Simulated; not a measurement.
CH$_{5}$NSSi (`S[SiH]1CN1`). The species carries charge 0 and has multiplicity 1.

```xyz
9

S     0.6121    2.0995    1.2562
Si   -0.4120    0.6979    0.0477
C    -0.2811   -1.1227    0.0773
N     0.4844   -0.3433   -0.9560
H     1.6876    1.3051    1.3956
H    -1.6734    1.3346   -0.3884
H     0.3470   -1.6811    0.7679
H    -1.1360   -1.7019   -0.2733
H     0.3713   -0.5880   -1.9270
```

Q: List the harmonic frequencies (cm⁻¹, unscaled) at PBE0-D4/def2-TZVP. (Estimate.)

A: Computed: 172, 190, 252, 445, 488, 618, 661, 738, 777, 792, 856, 999, 1046, 1104, 1216, 1467, 2255, 2710, 3083, 3158, 3625.

Q: Is this a minimum?

A: Yes, all 21 modes are real.

Q: Give the ideal-gas thermochemistry at 298.15 K and 1 bar (rigid rotor, harmonic oscillator; point group C1, symmetry number 1).

A: Zero-point energy 159.4 kJ/mol; H(298) − E = 176.9 kJ/mol; entropy 313.9 J/(mol·K), of which translation 165.1, rotation 107.8, vibration 41.0; G(298) − E = 83.3 kJ/mol.

Q: And at 400, 500, 600, 800 and 1000 K?

A: 
```json
{"T (K)": "400", "H − E (kJ/mol)": "187.3", "S (J/mol/K)": "343.6", "G − E (kJ/mol)": "49.8"}
{"T (K)": "500", "H − E (kJ/mol)": "199.1", "S (J/mol/K)": "370.0", "G − E (kJ/mol)": "14.1"}
{"T (K)": "600", "H − E (kJ/mol)": "212.2", "S (J/mol/K)": "393.8", "G − E (kJ/mol)": "-24.1"}
{"T (K)": "800", "H − E (kJ/mol)": "241.1", "S (J/mol/K)": "435.3", "G − E (kJ/mol)": "-107.1"}
{"T (K)": "1000", "H − E (kJ/mol)": "272.8", "S (J/mol/K)": "470.6", "G − E (kJ/mol)": "-197.8"}
```

Q: Rotational constants (cm⁻¹)?

A: 0.4366, 0.08447, 0.08373.

Wall times of runs on this molecule (9 atoms): PBE0-D4/def2-TZVP relaxation, 41 s; PBE0-D4/def2-TZVP vibrational analysis, 3.2 min. They ran on 2 threads of Intel Xeon Platinum 8259CL. The hosts were shared with other jobs. The program was a development build.
